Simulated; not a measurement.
Reactions of `C=[C](C)[AlH2]`.

Isolated molecules relaxed with PBE0-D4/def2-TZVP; ΔE leaves out vibrations. CCSD(T)/CBS is the MP2 limit (def2-TZVPP, def2-QZVPP) plus CCSD(T) − MP2 in def2-TZVPP, frozen cores. This one scheme is used for every species. Functionals use def2-TZVPP. For Ga outer-core shells are correlated without core-valence functions, which leaves a few kJ/mol of doubt a bond. Scalar relativity is left out up to krypton. Each species was taken in one conformer, which may not be the lowest.

```json
{"reaction": "`C=[C](C)[AlH2]` + `CCCC(C)CCC` → `C=[C](C)[AlH][CH3]` + `CCCC(C)CC`", "r2SCAN-D4 (eV)": "-0.52"}
{"reaction": "`C=[C](C)[AlH2]` + `C=C=C(O)[SiH3]` → `C=C=[C]([AlH2])[SiH3]` + `C=C(C)O`", "r2SCAN-D4 (eV)": "-0.95"}
{"reaction": "`C=[C](C)[AlH2]` + H₂ → `C=CC` + `[AlH3]`", "r2SCAN-D4 (eV)": "-0.12"}
{"reaction": "`C=[C](C)[AlH2]` + `C=C(O)[SiH2]O` → `C=[C]([AlH2])[SiH2]O` + `C=C(C)O`", "r2SCAN-D4 (eV)": "-0.33"}
{"reaction": "`C=[C](C)[AlH2]` + `C=N` → `C=[N][AlH2]` + `C=CC`", "r2SCAN-D4 (eV)": "-0.90"}
{"reaction": "`C=[C](C)[AlH2]` + `[NH2][GaH2]` → `[NH2][GaH][AlH2]` + `C=CC`", "r2SCAN-D4 (eV)": "-0.20"}
```

Give the CCSD(T)/CBS values in the same order. (Estimate.)

Computed: -0.47, -0.86, -0.15, -0.32, -0.81, -0.21 eV.

Largest T1 diagnostic: 0.015, for `C=[N][AlH2]`.

Wall-clock times of runs on species here (2 to 26 atoms): PBE0-D4/def2-TZVPP single point (16 runs), 0.05 to 3.7 s each on 2 to 6 threads, plus one NVIDIA H100 GPU for 2 of the runs; PBE0-D4/def2-TZVP vibrational analysis (11 runs), 0.15 s to 2.9 min each on 2 to 4 threads. They ran on various AMD EPYC and Arm Neoverse processors (where recorded). Some hosts and some GPUs were shared, and the program was a development build.
